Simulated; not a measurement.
The numbers below are computed, except where a source is named.
Question: Isoelectronic series with 56 electrons, each ion in its NIST ground configuration. Code: a radial shooting solver on a logarithmic mesh with Libxc functionals. Model: non-relativistic Kohn-Sham, PBEsol, spin-polarised, spherical densities, point nucleus; open shells are filled with parallel spins first (spin-orbit coupling, left out, can overturn this in heavy ions). Total energies (hartree) and orbital eigenvalues (Ry) (* marks an orbital that is empty in some or all of the ions):

ion     configuration  E (hartree)   5s down*     5s up*    4f down      4f up    4d down
Bi27+  [Kr] 4d10 4f10  -19765.6260  -54.77277  -54.96139  -67.74818  -68.25257  -87.06296
At29+  [Kr] 4d10 4f10  -20872.9510  -61.28010  -61.47197  -76.94876  -77.47865  -97.20158
Fr31+  [Kr] 4d10 4f10  -22011.3643  -68.11671  -68.31205  -86.66967  -87.22487  -107.8555
Pa35+  [Kr] 4d10 4f10  -24381.4193  -82.77353  -82.97631  -107.6626  -108.2680  -130.7016
Np37+  [Kr] 4d10 4f10  -25613.0458  -90.59204  -90.79873  -118.9308  -119.5610  -142.8906
Am39+  [Kr] 4d10 4f10  -26875.7301  -98.73636  -98.94707  -130.7113  -131.3662  -155.5886
Bk41+  [Kr] 4d10 4f10  -28169.4667  -107.2059  -107.4207  -143.0029  -143.6824  -168.7947
Es43+  [Kr] 4d10 4f10  -29494.2512  -116.0002  -116.2192  -155.8045  -156.5085  -182.5079
Md45+  [Kr] 4d10 4f10  -30850.0794  -125.1188  -125.3420  -169.1150  -169.8434  -196.7277
Lr47+  [Kr] 4d10 4f10  -32236.9477  -134.5613  -134.7889  -182.9338  -183.6865  -211.4532

Estimate the row of Ac33+ ([Kr] 4d10 4f10).

Answer: E (hartree) -23180.8564; 5s down* -75.28149; 5s up* -75.48048; 4f down -96.90834; 4f up -97.48867; 4d down -119.0228.

Time and hardware: 11 timed runs behind this needed 0.12 to 0.13 s of wall time each (median 0.13 s), on one thread (processor not recorded).
